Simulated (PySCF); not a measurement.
Fill in the blanks.

Compound: AsBFH3.
SMILES: `FB[AsH2]`

Conformer (atom-mapped SMILES and torsion angles): `[F:1][BH:2][AsH2:3]`: H–As3–B2–F1 -41°, H–As3–B2–F1 -137°.

```csv
property,level,value
"rotational constants A, B, C",PBE0-D3(BJ)/def2-SVP,"38.731, 3.329, 3.142 GHz"
dipole moment,wB97X-D/def2-SVPD,0.75 D
HOMO energy,wB97X-D/def2-SVPD,?
LUMO energy,wB97X-D/def2-SVPD,0.55 eV
lowest singlet excitation,TDDFT wB97X-D/def2-SVPD,?
strongest line among the 10 lowest singlet transitions,TDDFT wB97X-D/def2-SVPD,?
lowest triplet excitation (Tamm–Dancoff),TDA wB97X-D/def2-SVPD,?
static isotropic polarisability,wB97X-D/def2-SVPD,?
vertical ionisation energy,ΔSCF wB97X-D/def2-SVPD,?
electronic spatial extent ⟨r²⟩ about the centre of nuclear charge,wB97X-D/def2-SVPD,?
1H chemical shifts (computed TMS as zero) by class,GIAO PBE0/pcSseg-1,"6.96 (1 H), 2.72 (2 H) ppm"
"isotropic shieldings of nuclei other than C and H, by class",GIAO PBE0/pcSseg-1,"28 (1 B), 130 (1 F), 1809 (1 As) ppm"
largest of the computed one-bond spin–spin couplings (means over like bonds),B3LYP/pcJ-1 (pcSseg-1 on As),"19F–11B -226.6, 11B–1H +173.0 Hz"
```

Electronic properties: PySCF, gas phase, density fitting. One conformer (not necessarily the lowest) at the PBE0-D3(BJ)/def2-SVP geometry, without solvent, vibrations or thermal averaging. Relativistic effects, spin–orbit coupling among them, are left out although an element past zinc is present. Atoms bound to As lack the heavy atom's spin–orbit term in their shielding, so their NMR values are less reliable.

Problem. What is the static isotropic polarisability?

Solution. 48.4 au.

Problem. Give the vertical ionisation energy.

Solution. 9.92 eV.

Problem. What is the lowest singlet excitation?

Solution. 5.09 eV (244 nm, f = 0.034).

Problem. The HOMO energy?

Solution. -9.35 eV.

Problem. The lowest triplet excitation (Tamm–Dancoff)?

Solution. 4.31 eV.

Problem. Give the electronic spatial extent ⟨r²⟩ about the centre of nuclear charge.

Solution. 360 bohr².

Problem. Give the strongest line among the 10 lowest singlet transitions.

Solution. S5 at 7.65 eV (162 nm, f = 0.242).

The polarisability is 7.18 Å³ as a volume (1 au = 0.148185 Å³), or 0.97 au for each of the 50 electrons. In wavenumbers S1 is 41100 cm⁻¹ (1 eV = 8065.54 cm⁻¹). No computed singlet falls in the visible range (750 to 380 nm, 1.65 to 3.26 eV); S1 lies 1.83 eV above its blue end. The rotational constants make it an asymmetric top with κ = (2B − A − C)/(A − C) = -0.99, nearer the prolate limit (−1).

Run times: 4 timed runs behind this (inputs of 6 atoms) took 4.5 to 11 s of wall time each, on one thread (processor not recorded). Of these: PBE0/pcSseg-1 NMR shielding, 4.5 s; TDDFT wB97X-D/def2-SVPD, 9.6 s; PBE0-D3(BJ)/def2-SVP geometry optimisation, 11 s. Each time covers all that its run computed.
